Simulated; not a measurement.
Reactions of CH8B2Si (`BB[SiH2]C`).

Computed with an electronic-structure code on PBE0-D4/def2-TZVP structures; ΔE is electronic, products minus reactants. CBS: MP2 limit from def2 TZ/QZ plus the TZ coupled-cluster correction, frozen cores. This one scheme is used for every species. For Se outer-core shells are correlated without core-valence functions, which leaves a few kJ/mol of doubt a bond. Scalar relativity is left out up to krypton. One conformer a species, not always the lowest. Close contacts that the SMILES don't draw, and that count in the energies: H···Al 2.02 Å in `B[NH][Al]([F])[SH]`.

Order these by ΔE at CCSD(T)/CBS, lowest first. (An estimate is asked.)
A. `BB[SiH2]C` + `CO[SiH2]F` → `B[SiH](F)OC` + `B[SiH2]C`
B. `BB[SiH2]C` + H₂ → `BB` + `C[SiH3]`
C. `BB[SiH2]C` + `[NH2][Al]([F])[SH]` → `B[NH][Al]([F])[SH]` + `B[SiH2]C`
D. `BB[SiH2]C` + `CC(F)[SiH3]` → `BC(C)(F)[SiH3]` + `B[SiH2]C`
E. `BB[SiH2]C` + `O=C[SeH]` → `B[Se]C=O` + `B[SiH2]C`
F. `BB[SiH2]C` + H₂S → `C[SiH2]BS` + BH₃
G. `BB[SiH2]C` + `O[SiH3]` → `C[SiH2]BO[SiH3]` + BH₃
H. `BB[SiH2]C` + `[OH][AlH2]` → `BB[O][AlH2]` + `C[SiH3]`

H (-1.31 eV), G (-1.22 eV), C (-1.13 eV), F (-0.96 eV), E (-0.84 eV), B (-0.26 eV), D (+0.06 eV), A (+0.47 eV).

Largest T1 diagnostic: 0.016, for `B[Se]C=O`.

Wall-clock times of runs on species here (2 to 14 atoms): PBE0-D4/def2-TZVP relaxation (20 runs), 0.15 s to 1.8 min each; PBE0-D4/def2-TZVP vibrational analysis (19 runs), 0.15 s to 3.5 min each. They ran on 2 to 4 threads of various AMD EPYC, Arm Neoverse and Intel Xeon processors (where recorded). Some hosts were shared with other jobs. The program was a development build.
